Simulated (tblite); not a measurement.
Run record: tight-binding relaxation, `C[O][AlH][As]1CCCC1`.

Computed with GFN2-xTB geometry optimisation, gas phase (tblite 0.8.0). Start geometry: from a force field or distance geometry. The command runs a driver script over a list of jobs; the input below is this job's line of settings and its coordinates in Å.

Command:
```bash
OMP_NUM_THREADS=1 python probes_run.py task.json out
```

Input:
```
{"job": {"kind": "relax", "xc": "GFN2-xTB", "basis": "xTB"}, "charge": 0, "multiplicity": 1}
C      2.986500     0.687900    -0.614900
O      2.656600    -0.391400    -1.454300
Al     1.437100    -1.496900    -0.595700
As    -0.976300    -1.293300    -1.117900
C     -1.012600     0.662900    -0.982600
C     -1.074900     1.039300     0.480800
C     -1.968600     0.041600     1.192000
C     -1.561900    -1.364900     0.778000
H      2.091000     1.321200    -0.416300
H      3.721700     1.323100    -1.128900
H      3.433400     0.347500     0.339400
H      1.932900    -2.668300     0.359900
H     -1.935100     1.027000    -1.489800
H     -0.123900     1.115700    -1.489400
H     -0.053000     1.006100     0.924900
H     -1.466800     2.072900     0.617500
H     -1.881700     0.157200     2.300900
H     -3.027600     0.219000     0.903000
H     -2.435500    -2.054000     0.873000
H     -0.746400    -1.741700     1.432500
```

Question: Give the output.

Answer: 
```
step      E/eV     max force
  0    -662.43372    2.588
  1    -662.62774    1.952
  2    -662.76062    1.012
  3    -662.79844    0.890
  4    -662.88545    0.585
  5    -662.91958    0.519
  6    -662.97464    0.766
  7    -663.00636    0.693
  8    -663.05078    0.448
  9    -663.07856    0.478
... (141 lines left out)
151    -663.59640    0.031
152    -663.59655    0.029
153    -663.59671    0.034
154    -663.59688    0.036
155    -663.59710    0.034
156    -663.59733    0.027
157    -663.59748    0.017
158    -663.59754    0.012
159    -663.59757    0.010
160    -663.59759    0.008
```

«max force» is the largest atomic force in eV/Å.

Question: From which step on does the largest force stay under 0.1 eV/Å, and how much energy is left to gain from there?

Answer: From step 86 (0.099 eV/Å), 29.6 meV above the end.

In short: energy lowered by 26.8 kcal/mol over 160 steps; largest atomic force 0.008 eV/Å at the end.

Question: Give the final coordinates.

Answer: 0.779 Å rms from the input after alignment:
```
atom  x, y, z in Å
C1     3.6578    0.7047   -1.0031
O2     2.5321   -0.0329   -0.6245
Al3    1.2643   -0.9523   -0.1042
As4   -0.8892   -1.1125   -1.2499
C5    -1.1743    0.8249   -0.7955
C6    -1.3257    0.8730    0.7140
C7    -2.2513   -0.2704    1.1112
C8    -1.6810   -1.5640    0.5362
H9     3.4334    1.7737   -0.9639
H10    3.9512    0.4394   -2.0214
H11    4.4883    0.4915   -0.3269
H12    1.4417   -1.6442    1.2838
H13   -2.0933    1.1795   -1.2743
H14   -0.3557    1.4587   -1.1483
H15   -0.3390    0.7096    1.1809
H16   -1.7109    1.8361    1.0611
H17   -2.3594   -0.3322    2.1969
H18   -3.2410   -0.0815    0.6833
H19   -2.4546   -2.3316    0.4565
H20   -0.8985   -1.9587    1.2003
```

On one thread, Arm Neoverse N1 (aarch64) (shared host), this took 2.5 s wall.
Labels such as C1 count atoms from 1, the log's own numbers from 0.
